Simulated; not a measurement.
All-electron atom: neutral ytterbium in [Kr] 4d10 4f14 5s1 5p6 6s2 6p1 (not the ground configuration). Calculated with a radial shooting solver on a logarithmic mesh with Libxc functionals: scalar-relativistic Kohn-Sham, BLYP, spin-polarised, spherical densities, finite nucleus; open shells are filled with parallel spins first (spin-orbit coupling, left out, can overturn this in heavy ions); Fermi nuclear charge, rms radius 5.3108 fm.

Local quantities along the radius. ELF = 1/(1 + alpha^2) is the electron localisation function; alpha = (tau - tau_W)/tau_unif compares the Pauli kinetic energy density with that of the uniform gas (summed over spins); -r V(r) is the screened charge that the Kohn-Sham potential of spin up presents (atomic units); r v_xc is r times the local exchange-correlation potential of spin up (hartree bohr); 4 pi r^2 rho is in e/bohr. tau is taken from the large components.

r (bohr)	ELF	alpha	-r V(r)	r v_xc	4 pi r^2 rho
0.001858	0.999	0.02733	69.26	-0.1731	15.49
0.002559	0.999	0.03160	68.96	-0.2088	24.33
0.003524	0.998	0.03899	68.55	-0.2537	36.81
0.004853	0.997	0.05233	67.99	-0.3074	52.91
0.00663	0.994	0.07740	67.26	-0.3658	70.54
0.00913	0.983	0.1324	66.27	-0.4270	86.52
0.01257	0.934	0.2655	64.96	-0.4809	94.57
0.01731	0.733	0.6043	63.27	-0.5193	91.56
0.02384	0.398	1.229	61.11	-0.5459	84.41
0.03257	0.358	1.341	58.48	-0.6028	89.44
0.04486	0.617	0.7884	55.20	-0.7534	112.5
0.06178	0.741	0.5910	51.21	-0.8775	126.9
0.08508	0.516	0.9685	46.49	-0.9036	108.9
0.1162	0.356	1.346	41.26	-0.9375	97.19
0.1601	0.662	0.7138	35.46	-1.161	113.6
0.2204	0.656	0.7249	29.32	-1.193	92.82
0.3035	0.250	1.730	23.09	-1.056	55.65
0.418	0.611	0.7979	17.17	-1.333	63.95
0.5711	0.682	0.6823	11.94	-1.395	55.16
0.7865	0.392	1.246	7.913	-1.218	27.23
1.083	0.382	1.272	5.215	-1.147	14.44
1.492	0.475	1.051	3.405	-1.045	7.589
2.038	0.196	2.028	2.226	-0.8350	2.779
2.806	0.182	2.119	1.486	-0.7336	1.251
3.864	0.706	0.6449	1.079	-0.7631	0.8250
5.322	0.614	0.7921	0.7488	-0.6578	0.3587
7.329	0.227	1.843	0.4872	-0.4708	0.08706
10.01	0.033	5.380	0.3141	-0.3124	0.01202
13.79	0.001	26.73	0.2037	-0.2037	0.0007092

On this mesh the ELF has minima near r = 0.028, 0.12, 0.30, 0.92, 2.4 bohr, which separate the shells, and maxima near 0.062 (0.74), 0.19 (0.73), 0.49 (0.71), 1.5 (0.48), 4.5 (0.73).

Run time: the run behind this took 0.46 s (wall time) on one thread of Arm Neoverse N1. The host was shared with other jobs, which can slow a run.
